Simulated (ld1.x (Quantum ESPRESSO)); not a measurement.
Building the TM potential for calcium (Ca) (LDA (PZ), scalar-relativistic).

The input file (ld1.x (Quantum ESPRESSO) 7.5):

```
&input
   title='Ca', zed=20., rel=1, dft='PZ', iswitch=3,
   config='[Ar] 3d0 4s1.75 4p0',
   nld=3, rlderiv=3.30, eminld=-2.0, emaxld=5.0, deld=0.02
 /
 &inputp
   pseudotype=2, tm=.true., lloc=-2, rcloc=2.90,
   nlcc=.false.,
   file_pseudopw='Ca.UPF', file_wfcaegen='ae.wfc', file_wfcncgen='nc.wfc', file_beta='beta', file_chi='chi'
 /
3
4S  1  0   1.75   0.00  2.60  2.60  0.0
4P  2  1   0.00   0.00  3.05  3.05  0.0
3D  3  2   0.00   0.00  2.20  2.20  0.0
 &test
   configts(1)='3d0 4s1.75 4p0'
 /
```

Command:

```bash
ld1.x < Ca.in > Ca.out
```

Output (shortened: banner, matrices, multipoles, cross overlaps and the repeated all-electron block are left out):

```
Program LD1 v.7.5
     --------------------------- All-electron run ----------------------------

     Ca
     scalar relativistic calculation

     atomic number is 20.00
     dft =PZ   lsd =0 sic =0 latt =0  beta=0.20 tr2=1.0E-14
     Exchange-correlation= PZ
                           (   1   1   0   0   0   0   0)
     mesh =1169 r(mesh) =  99.90979 a.u. xmin = -7.00 dx = 0.01250
     1 Ry =  13.60569312 eV, c = 137.03599908

     n l     nl                  e(Ry)          e(Ha)          e(eV)
     1 0     1S 1( 2.00)      -289.5585      -144.7792     -3939.6440
     2 0     2S 1( 2.00)       -30.4827       -15.2413      -414.7381
     2 1     2P 1( 6.00)       -24.7105       -12.3553      -336.2041
     3 0     3S 1( 2.00)        -3.5590        -1.7795       -48.4229
     3 1     3P 1( 6.00)        -2.1735        -1.0867       -29.5715
     3 2     3D 1( 0.00)        -0.2657        -0.1329        -3.6155
     4 0     4S 1( 1.75)        -0.3766        -0.1883        -5.1245
     4 1     4P 1( 0.00)        -0.1850        -0.0925        -2.5170

     final scf error:  7.8E-15 reached in  25 iterations

     Etot =   -1357.295307 Ry,    -678.647653 Ha,  -18466.943424 eV

     Ekin =    1365.664907 Ry,     682.832453 Ha,   18580.817631 eV
     Encl =   -3224.692615 Ry,   -1612.346308 Ha,  -43874.178139 eV
     Eh   =     570.256589 Ry,     285.128294 Ha,    7758.736145 eV
     Exc  =     -68.524187 Ry,     -34.262094 Ha,    -932.319061 eV

     normalization and overlap integrals

     s(1S/1S) =  1.000000  <r> =   0.0770  <r2> =    0.0080  r(max) =   0.0506
     s(2S/2S) =  1.000000  <r> =   0.3655  <r2> =    0.1583  r(max) =   0.3025
     s(2P/2P) =  1.000000  <r> =   0.3284  <r2> =    0.1335  r(max) =   0.2477
     s(3S/3S) =  1.000000  <r> =   1.1581  <r2> =    1.5507  r(max) =   0.9918
     s(3P/3P) =  1.000000  <r> =   1.2730  <r2> =    1.9165  r(max) =   1.0427
     s(3D/3D) =  1.000000  <r> =   2.2070  <r2> =    6.6585  r(max) =   1.2735
     s(4S/4S) =  1.000000  <r> =   3.8532  <r2> =   16.9838  r(max) =   3.2520
     s(4P/4P) =  1.000000  <r> =   4.9918  <r2> =   28.6899  r(max) =   4.1756

     ------------------------ End of All-electron run ------------------------

     --------------------- Generating NC pseudopotential ---------------------

      Generating local potential from pseudized AE potential:
      Matching radius rcloc =   2.9000
      Enforcing V''(0)=0 (lloc=-2)

      Local pseudo, rcloc= 2.870 Estimated cut-off energy=     3.86 Ry

      Wfc   4S  rcut= 2.597  Using Troullier-Martins method

      Wfc   4P  rcut= 3.017  Using Troullier-Martins method

      Wfc   3D  rcut= 2.180  Using Troullier-Martins method

     ------------------- End of pseudopotential generation -------------------

     Computing logarithmic derivative in   3.31361
     Computing logarithmic derivative in   3.31361
     Computing the partial wave expansion
     R is outside the sphere for l=    0 j= 0.00
     R is outside the sphere for l=    1 j= 0.00
     R is outside the sphere for l=    2 j= 0.00

     ---------------------- Testing the pseudopotential ----------------------

     Ca
     scalar relativistic calculation

     atomic number is 20.00   valence charge is  2.00
     dft =PZ   lsd =0 sic =0 latt =0  beta=0.20 tr2=1.0E-14
     mesh =1169 r(mesh) =  99.90979 xmin = -7.00 dx = 0.01250

     n l     nl             e AE (Ry)        e PS (Ry)    De AE-PS (Ry)
     3 2     3D   1( 0.00)       -0.26574       -0.26573       -0.00000
     1 0     4S   1( 1.75)       -0.37664       -0.37664       -0.00000
     2 1     4P   1( 0.00)       -0.18500       -0.18500       -0.00000

     eps = 2.6E-15  iter =  3

     Etot =   -1357.295307 Ry,    -678.647653 Ha,  -18466.943424 eV
     Etotps =    -1.241273 Ry,      -0.620637 Ha,     -16.888382 eV

     Ekin =       0.299445 Ry,       0.149723 Ha,       4.074158 eV
     Encl =      -2.096238 Ry,      -1.048119 Ha,     -28.520767 eV
     Ehrt =       0.714781 Ry,       0.357391 Ha,       9.725091 eV
     Ecxc =      -0.442661 Ry,      -0.221330 Ha,      -6.022710 eV
     Epseu=       0.283399 Ry,       0.141700 Ha,       3.855846 eV

     ---------------------- End of pseudopotential test ----------------------
```

Generation and configuration tests took about 1.1 s on one core of a shared server CPU.

Transferability test of the new file with ld1.x, input:

```
&input
   title='Ca', zed=20., rel=1, dft='PZ', iswitch=2,
   config='[Ar] 3d0 4s1.75 4p0'
 /
 &test
   file_pseudo='Ca.UPF', nconf=10,
   configts(1)='3d0 4s1.75 4p0',
   configts(2)='3d0 4s2 4p0',
   configts(3)='3d0 4s1 4p0',
   configts(4)='3d0 4s1.5 4p0',
   configts(5)='3d0 4s0 4p1',
   configts(6)='3d0 4s1 4p1',
   configts(7)='3d1 4s0 4p0',
   configts(8)='3d1 4s1 4p0',
   configts(9)='3d0 4s1.75 4p0', lsdts(9)=1,
   configts(10)='3d0 4s1 4p0', lsdts(10)=1
 /
```

```bash
ld1.x < Ca.test.in > Ca.test.out
```

Pseudopotential blocks of its output, shortened (energy terms left out):

```
     ---------------------- Testing the pseudopotential ----------------------

     n l     nl             e AE (Ry)        e PS (Ry)    De AE-PS (Ry)
     3 2     3D   1( 0.00)       -0.26574       -0.26573       -0.00000
     1 0     4S   1( 1.75)       -0.37664       -0.37664       -0.00000
     2 1     4P   1( 0.00)       -0.18500       -0.18500       -0.00000

     eps = 1.6E-16  iter =  3

     Etot =   -1357.295307 Ry,    -678.647653 Ha,  -18466.943424 eV
     Etotps =    -1.241273 Ry,      -0.620637 Ha,     -16.888385 eV

     ---------------------- End of pseudopotential test ----------------------

          ---------------------- Testing the pseudopotential ----------------------

     n l     nl             e AE (Ry)        e PS (Ry)    De AE-PS (Ry)
     3 2     3D   1( 0.00)       -0.15669       -0.15839        0.00170
     1 0     4S   1( 2.00)       -0.28435       -0.28495        0.00060
     2 1     4P   1( 0.00)       -0.10593       -0.10604        0.00010

     eps = 3.2E-15  iter =  7

     Etot =   -1357.377839 Ry,    -678.688920 Ha,  -18468.066335 eV
     Etotps =    -1.323893 Ry,      -0.661947 Ha,     -18.012484 eV
     dEtot_ae =      -0.082532 Ry
     dEtot_ps =      -0.082620 Ry,   Delta E=       0.000087 Ry

     ---------------------- End of pseudopotential test ----------------------

          ---------------------- Testing the pseudopotential ----------------------

     n l     nl             e AE (Ry)        e PS (Ry)    De AE-PS (Ry)
     3 2     3D   1( 0.00)       -0.63113       -0.61522       -0.01591  !
     1 0     4S   1( 1.00)       -0.67432       -0.66825       -0.00607  !
     2 1     4P   1( 0.00)       -0.44581       -0.44319       -0.00263

     eps = 2.8E-16  iter =  7

     Etot =   -1356.902836 Ry,    -678.451418 Ha,  -18461.603590 eV
     Etotps =    -0.850524 Ry,      -0.425262 Ha,     -11.571967 eV
     dEtot_ae =       0.392471 Ry
     dEtot_ps =       0.390749 Ry,   Delta E=       0.001721 Ry

     ---------------------- End of pseudopotential test ----------------------

          ---------------------- Testing the pseudopotential ----------------------

     n l     nl             e AE (Ry)        e PS (Ry)    De AE-PS (Ry)
     3 2     3D   1( 0.00)       -0.38154       -0.37845       -0.00309
     1 0     4S   1( 1.50)       -0.47286       -0.47172       -0.00113
     2 1     4P   1( 0.00)       -0.26858       -0.26820       -0.00038

     eps = 3.0E-16  iter =  7

     Etot =   -1357.189200 Ry,    -678.594600 Ha,  -18465.499769 eV
     Etotps =    -1.135289 Ry,      -0.567645 Ha,     -15.446396 eV
     dEtot_ae =       0.106107 Ry
     dEtot_ps =       0.105984 Ry,   Delta E=       0.000122 Ry

     ---------------------- End of pseudopotential test ----------------------

          ---------------------- Testing the pseudopotential ----------------------

     n l     nl             e AE (Ry)        e PS (Ry)    De AE-PS (Ry)
     3 2     3D   1( 0.00)       -0.70554       -0.65611       -0.04943  !
     1 0     4S   1( 0.00)       -0.71814       -0.70070       -0.01743  !
     2 1     4P   1( 1.00)       -0.48713       -0.47956       -0.00757  !

     eps = 1.3E-16  iter =  8

     Etot =   -1356.673370 Ry,    -678.336685 Ha,  -18458.481537 eV
     Etotps =    -0.627278 Ry,      -0.313639 Ha,      -8.534552 eV
     dEtot_ae =       0.621937 Ry
     dEtot_ps =       0.613995 Ry,   Delta E=       0.007942 Ry

     ---------------------- End of pseudopotential test ----------------------

          ---------------------- Testing the pseudopotential ----------------------

     n l     nl             e AE (Ry)        e PS (Ry)    De AE-PS (Ry)
     3 2     3D   1( 0.00)       -0.23766       -0.22918       -0.00847  !
     1 0     4S   1( 1.00)       -0.33429       -0.33240       -0.00189
     2 1     4P   1( 1.00)       -0.14617       -0.14601       -0.00016

     eps = 8.4E-15  iter =  7

     Etot =   -1357.194756 Ry,    -678.597378 Ha,  -18465.575351 eV
     Etotps =    -1.141317 Ry,      -0.570658 Ha,     -15.528406 eV
     dEtot_ae =       0.100551 Ry
     dEtot_ps =       0.099957 Ry,   Delta E=       0.000595 Ry

     ---------------------- End of pseudopotential test ----------------------

          ---------------------- Testing the pseudopotential ----------------------

     n l     nl             e AE (Ry)        e PS (Ry)    De AE-PS (Ry)
     3 2     3D   1( 1.00)       -0.43084       -0.47407        0.04323  !
     1 0     4S   1( 0.00)       -0.57138       -0.53921       -0.03218  !
     2 1     4P   1( 0.00)       -0.36585       -0.34096       -0.02489  !

     eps = 9.8E-15  iter = 14

     Etot =   -1356.804605 Ry,    -678.402303 Ha,  -18460.267087 eV
     Etotps =    -0.812414 Ry,      -0.406207 Ha,     -11.053457 eV
     dEtot_ae =       0.490702 Ry
     dEtot_ps =       0.428859 Ry,   Delta E=       0.061842 Ry

     ---------------------- End of pseudopotential test ----------------------

          ---------------------- Testing the pseudopotential ----------------------

     n l     nl             e AE (Ry)        e PS (Ry)    De AE-PS (Ry)
     3 2     3D   1( 1.00)       -0.06297       -0.08128        0.01831  !
     1 0     4S   1( 1.00)       -0.25042       -0.22966       -0.02076  !
     2 1     4P   1( 0.00)       -0.09306       -0.08000       -0.01305  !

     eps = 2.5E-15  iter = 13

     Etot =   -1357.213058 Ry,    -678.606529 Ha,  -18465.824363 eV
     Etotps =    -1.198605 Ry,      -0.599302 Ha,     -16.307852 eV
     dEtot_ae =       0.082249 Ry
     dEtot_ps =       0.042668 Ry,   Delta E=       0.039581 Ry

     ---------------------- End of pseudopotential test ----------------------

          ---------------------- Testing the pseudopotential ----------------------

     n l     nl             e AE (Ry)        e PS (Ry)    De AE-PS (Ry)
     3 2     3D   1( 0.00)       -0.26836       -0.27244        0.00408
     1 0     4S   1( 1.00)       -0.38150       -0.38253        0.00103
     2 1     4P   1( 0.00)       -0.18871       -0.18911        0.00040
     3 2     3D   2( 0.00)       -0.26270       -0.25813       -0.00457
     1 0     4S   2( 0.75)       -0.37131       -0.37008       -0.00123
     2 1     4P   2( 0.00)       -0.18091       -0.18040       -0.00050

     eps = 1.9E-16  iter =  7

     Etot =   -1357.295943 Ry,    -678.647972 Ha,  -18466.952078 eV
     Etotps =    -1.242050 Ry,      -0.621025 Ha,     -16.898956 eV
     dEtot_ae =      -0.000636 Ry
     dEtot_ps =      -0.000777 Ry,   Delta E=       0.000141 Ry

     ---------------------- End of pseudopotential test ----------------------

          ---------------------- Testing the pseudopotential ----------------------

     n l     nl             e AE (Ry)        e PS (Ry)    De AE-PS (Ry)
     3 2     3D   1( 0.00)       -0.64085       -0.64788        0.00704  !
     1 0     4S   1( 1.00)       -0.69764       -0.69718       -0.00046
     2 1     4P   1( 0.00)       -0.46547       -0.46514       -0.00033
     3 2     3D   2( 0.00)       -0.61021       -0.49257       -0.11764  !
     1 0     4S   2( 0.00)       -0.62566       -0.56357       -0.06208  !
     2 1     4P   2( 0.00)       -0.40033       -0.36416       -0.03617  !

     eps = 1.3E-15  iter =  7

     Etot =   -1356.918114 Ry,    -678.459057 Ha,  -18461.811458 eV
     Etotps =    -0.871686 Ry,      -0.435843 Ha,     -11.859892 eV
     dEtot_ae =       0.377192 Ry
     dEtot_ps =       0.369587 Ry,   Delta E=       0.007605 Ry

     ---------------------- End of pseudopotential test ----------------------
```
